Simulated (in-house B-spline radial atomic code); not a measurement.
A calculation on Fr3+ (an excited or competing configuration): its settings, and results tabulated from the run. Method: Dirac-Hartree-Fock, average of the jj configuration, Fermi nucleus of rms radius 5.6951 fm. Calculated with a radial B-spline atomic code at the basis-set limit.

In the input, a minus or plus after the letter marks the j = l - 1/2 or j = l + 1/2 subshell.

Command:
```bash
python run_scf.py task.json out
```
Settings (nuclear radius in fm, mass in u):
```
Z                87
configuration    1s2 2s2 2p6 3s2 3p6 3d10 4s2 4p6 4d10 4f-5 4f+8 5s2 5p6 5d10 5f+1 6s2 6p-1 6p+3
hamiltonian      dirac
method           hf
spin_polarised   False
nucleus          fermi
rms_radius       5.6951
atomic_mass      223.01973
speed_of_light   137.035999084
```

Output (hartree, bohr):
```
 radial grid: 77 intervals, B-splines of order 8, outer radius 51.8919 bohr

 iter        energy (Eh)    residual
    1      -24292.188087    1.33e+00
    2      -24295.232781    1.38e-01
    3      -24295.739201    3.06e-02
    4      -24295.777596    1.45e-02
    5      -24295.781750    4.39e-03
    6      -24295.782329    1.15e-03
    7      -24295.782360    3.28e-04
    8      -24295.782362    2.28e-05
    9      -24295.782362    2.84e-06
   10      -24295.782362    1.65e-07

 total energy                    -24295.78236
 kinetic                           28913.8493
 electron-nucleus                 -61856.9614
 electron-electron                  8647.3297

 first-order corrections (not in the total)
   Gaunt                            34.2872
   retardation                      -3.6310
   frequency dependence             -0.7603
   self-energy                      26.7316
   Uehling                          -6.1391
   Wichmann-Kroll                    0.3056
   recoil                            0.0349

 orbital      occ     eigenvalue          <r>       <r^2>       <1/r>     <1/r^3>       r_max    small
 1s1/2      2.000     -3744.4218    0.0148021 0.000305668     111.259           -    0.008956  1.12e-01
 2s1/2      2.000      -692.5113    0.0614594  0.00454253     27.8204           -     0.05274  2.61e-02
 2p1/2      2.000      -665.4865    0.0501825  0.00317378     27.7298           -     0.03822  2.62e-02
 2p3/2      4.000      -558.4534    0.0597005  0.00434331     21.3522     28805.9     0.04648  2.26e-02
 3s1/2      2.000      -175.2924     0.159625    0.029312     10.1858           -      0.1484  8.90e-03
 3p1/2      2.000      -163.0732     0.150593    0.026542     10.0822           -       0.138  8.83e-03
 3p3/2      4.000      -138.5379     0.167752   0.0327195     8.41111     7002.53      0.1545  7.81e-03
 3d3/2      4.000      -118.9624     0.145357   0.0247994     8.29487     1231.87      0.1195  7.66e-03
 3d5/2      6.000      -113.9540     0.150568   0.0264857     7.93591     978.537       0.124  7.39e-03
 4s1/2      2.000       -45.4005     0.348821    0.137378     4.34849           -      0.3316  3.14e-03
 4p1/2      2.000       -39.9221     0.348583    0.138269     4.23699           -      0.3285  3.04e-03
 4p3/2      4.000       -33.6326     0.381962    0.165731     3.68524     1805.65      0.3602  2.68e-03
 4d3/2      4.000       -24.7497     0.381844    0.168042     3.49243     294.314      0.3496  2.47e-03
 4d5/2      6.000       -23.6692     0.392157    0.177024      3.3723     229.364      0.3592  2.38e-03
 4f5/2      5.000       -12.1356     0.388548    0.177544     3.07431     53.8906       0.311  2.02e-03
 4f7/2      8.000       -11.8858     0.393611    0.182027     3.02972      50.919      0.3152  1.98e-03
 5s1/2      2.000       -10.6662     0.746888    0.623035     1.87024           -      0.7018  9.22e-04
 5p1/2      2.000        -8.5447     0.784371    0.690602     1.75865           -      0.7273  8.37e-04
 5p3/2      4.000        -7.1603     0.858984    0.828042      1.5619     379.233      0.7944  7.21e-04
 5d3/2      4.000        -3.9449     0.982822     1.09792     1.33895     49.4893      0.8739  5.52e-04
 5d5/2      6.000        -3.7661      1.01446     1.17026     1.29028     37.6023       0.899  5.20e-04
 5f7/2      1.000        -0.8301      1.90724     4.43904    0.691407     2.49196       1.371  1.61e-04
 6s1/2      2.000        -2.3621      1.69608     3.20902    0.771486           -       1.548  2.08e-04
 6p1/2      1.000        -1.7854      1.88148     3.95923    0.689604           -       1.699  1.70e-04
 6p3/2      3.000        -1.5368      2.08055     4.83642     0.61329     59.2549       1.876  1.39e-04

 Slater integrals (Eh)
   F0(4f5/2,4f5/2)               2.338476
   F2(4f5/2,4f5/2)               1.198012
   F4(4f5/2,4f5/2)               0.771703
   F0(4f5/2,4f7/2)               2.323237
   F2(4f5/2,4f7/2)               1.191319
   F4(4f5/2,4f7/2)               0.767624
   G2(4f5/2,4f7/2)               1.182380
   G4(4f5/2,4f7/2)               0.762124
   G6(4f5/2,4f7/2)               0.554520
   F0(4f5/2,5f7/2)               0.662692
   F2(4f5/2,5f7/2)               0.094847
   F4(4f5/2,5f7/2)               0.037222
   G2(4f5/2,5f7/2)               0.028466
   G4(4f5/2,5f7/2)               0.021815
   G6(4f5/2,5f7/2)               0.016914
   F0(4f5/2,6p1/2)               0.630924
   G2(4f5/2,6p1/2)               0.018915
   F0(4f5/2,6p3/2)               0.572027
   F2(4f5/2,6p3/2)               0.067686
   G2(4f5/2,6p3/2)               0.014671
   G4(4f5/2,6p3/2)               0.014241
   F0(4f7/2,4f7/2)               2.308359
   F2(4f7/2,4f7/2)               1.185064
   F4(4f7/2,4f7/2)               0.763885
   (list cut)
```

Run time, properties included: 2.9 s on 1 thread of Arm Neoverse N1, with other jobs on the host.

For the Dirac Hamiltonian the kinetic term is c α·p + (β - 1)c².
